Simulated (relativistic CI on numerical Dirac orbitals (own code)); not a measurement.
**Np85+: computed level list**

Computed by Dirac-Coulomb-Breit CI, separate exchange-only KLI orbitals for each configuration, QED by a radiative potential, unscaled Slater integrals (own radial code, finite nucleus).

Configurations in the expansion (outside the closed core 1s2): 2s2.2p4, 2s.2p5, 2p6, 2s2.2p3.3s, 2s2.2p3.3p, 2p5.3s, 2s2.2p3.3d, 2p5.3p, 2p5.3d, 2s.2p4.3s, 2s.2p4.3p, 2s.2p4.3d, 2s2.2p3.4s, 2s2.2p3.4p, 2s2.2p3.4d, 2s2.2p3.4f. Levels of other configurations are missing.

The lowest level is 2s2.2p4 3P_2, with 67 % of that term; Hund's rules for 2s2.2p4 give 3P with J = 2, in agreement.

| No. | Configuration | Term | J | E (eV) | % | Next component (%) | Landé g |
| --- | --- | --- | --- | --- | --- | --- | --- |
| 1 | 2s2.2p4 | 3P | 2 | 0.0 | 67 | 33 1D | 1.279 |
| 2 | 2s2.2p4 | 1S | 0 | 87.2 | 66 | 34 3P |  |
| 3 | 2s2.2p4 | 3P | 1 | 4165.6 | 100 |  | 1.450 |
| 4 | 2s2.2p4 | 1D | 2 | 4182.5 | 67 | 33 3P | 1.099 |
| 5 | 2s.2p5 | 3P° | 2 | 4761.7 | 100 |  | 1.436 |
| 6 | 2s.2p5 | 1P° | 1 | 4881.4 | 65 | 35 3P° | 1.124 |
| 7 | 2s2.2p4 | 3P | 0 | 8401.4 | 66 | 34 1S |  |
| 8 | 2s.2p5 | 3P° | 0 | 8949.7 | 100 |  |  |
| 9 | 2s.2p5 | 3P° | 1 | 8993.2 | 65 | 35 1P° | 1.240 |
| 10 | 2p6 | 1S | 0 | 9694.9 | 100 |  |  |
| 11 | 2s2.2p3.3s | 3P° | 2 | 13560.0 | 49 | 23 5S° | 1.454 |
| 12 | 2s2.2p3.3s | 1P° | 1 | 13572.5 | 33 | 28 3D° | 1.108 |
| 13 | 2s2.2p3.3p | 3D | 2 | 13740.0 | 26 | 22 1D | 1.121 |
| 14 | 2s2.2p3.3p | 3P | 1 | 13740.1 | 33 | 19 5P | 1.439 |
| 15 | 2s2.2p3.3p | 3D | 3 | 14940.1 | 51 | 23 5P | 1.296 |
| 16 | 2s2.2p3.3p | 3P | 1 | 14941.5 | 34 | 29 1P | 1.301 |
| 17 | 2s2.2p3.3p | 3P | 2 | 14982.0 | 46 | 22 1D | 1.293 |
| 18 | 2s2.2p3.3p | 3P | 0 | 15019.6 | 68 | 32 1S |  |
| 19 | 2s2.2p3.3d | 3D° | 2 | 15098.5 | 33 | 29 3F° | 1.018 |
| 20 | 2s2.2p3.3d | 3F° | 3 | 15108.1 | 27 | 23 1F° | 1.037 |
| 21 | 2s2.2p3.3d | 3D° | 1 | 15114.4 | 36 | 27 3P° | 1.040 |
| 22 | 2s2.2p3.3d | 3P° | 0 | 15123.4 | 66 | 23 5D° |  |
| 23 | 2s2.2p3.3d | 3F° | 4 | 15372.3 | 52 | 23 5D° | 1.216 |
| 24 | 2s2.2p3.3d | 3D° | 2 | 15388.4 | 34 | 29 3P° | 1.196 |
| 25 | 2s2.2p3.3d | 3D° | 3 | 15407.6 | 49 | 21 1F° | 1.198 |
| 26 | 2s2.2p3.3d | 1P° | 1 | 15427.1 | 31 | 30 3D° | 1.090 |
| 27 | 2s2.2p3.3s | 5S° | 2 | 17711.6 | 54 | 35 3D° | 1.557 |
| 28 | 2s2.2p3.3s | 3S° | 1 | 17728.3 | 56 | 44 3D° | 1.276 |
| 29 | 2s2.2p3.3s | 3D° | 3 | 17733.8 | 100 |  | 1.275 |
| 30 | 2s2.2p3.3s | 1D° | 2 | 17747.3 | 68 | 31 3D° | 0.993 |

Energies count from the lowest computed level; ° marks odd parity.

The mean weight of the leading LS term, summed over parents, in these 30 levels is 58 %, and that of the leading jj configuration (from the same eigenvectors) 100 %, so the LS labels are nominal.

At this charge energies of transitions that change n are usually good to better than 1 %, and those within a shell (Δn = 0) to a few per cent.

LS names give the leading component of a level, which can be under half, so a name can repeat, a term be missing and a line seem to break the LS rules.

Cost: the calculation behind this needed 0.9 s of wall time on one thread (processor not recorded).
